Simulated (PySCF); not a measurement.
Isomers of C7H7FO, one conformer each; single-point electronic energies without zero-point terms and without any empirical dispersion term.

Level: PBE0/pcSseg-1 in PySCF, non-relativistic, each on one gas-phase PBE0-D3(BJ)/def2-SVP geometry that isn't relaxed in the solvent. The solvent is an IEF-PCM continuum (van der Waals radii × 1.2). Specific hydrogen bonds and non-electrostatic terms are outside this model.

```tsv
isomer	relative energy, gas (kJ/mol)	dipole (D)
`C(O)c1ccc(cc1)F`	0.0	1.36
`FCOc1ccccc1`	2.5	1.56
`COc1cccc(F)c1`	17.2	1.46
`COc1ccccc1F`	33.0	2.46
```

Problem. How do the relative energies look in chloroform (ε = 4.711)?

Solution. 
| isomer | relative energy, solvent (kJ/mol) | E(solvent) − E(gas) (kJ/mol) | dipole in solvent (D) |
| --- | --- | --- | --- |
| `C(O)c1ccc(cc1)F` | 0.0 | -18.5 | 1.69 |
| `FCOc1ccccc1` | 6.0 | -15.0 | 1.81 |
| `COc1cccc(F)c1` | 22.1 | -13.7 | 1.67 |
| `COc1ccccc1F` | 36.5 | -15.0 | 3.00 |

The order is unchanged. Conformers: `[OH:1][CH2:2][c:3]1[cH:4][cH:5][c:6]([F:7])[cH:8][cH:9]1` with H–O1–C2–C3 59°, O1–C2–C3–C4 30°; `[F:1][CH2:2][O:3][c:4]1[cH:5][cH:6][cH:7][cH:8][cH:9]1` with F1–C2–O3–C4 -77°, C2–O3–C4–C5 22°; `[CH3:1][O:2][c:3]1[cH:4][cH:5][cH:6][c:7]([F:8])[cH:9]1` with C1–O2–C3–C4 180°; `[CH3:1][O:2][c:3]1[cH:4][cH:5][cH:6][cH:7][c:8]1[F:9]` with C1–O2–C3–C4 0°. `C(O)c1ccc(cc1)F` gains most from the continuum, while `COc1ccccc1F` has the largest gas-phase dipole. The gains span 4.8 kJ/mol, the gas-phase energies 33.0 kJ/mol.

Cost: 8 timed runs behind this (PBE0/pcSseg-1 NMR shielding; inputs of 16 atoms) took 20 to 70 s of wall time each (median 32 s), on one thread of Arm Neoverse V1 (where recorded). Some hosts were shared, so the times are rough.
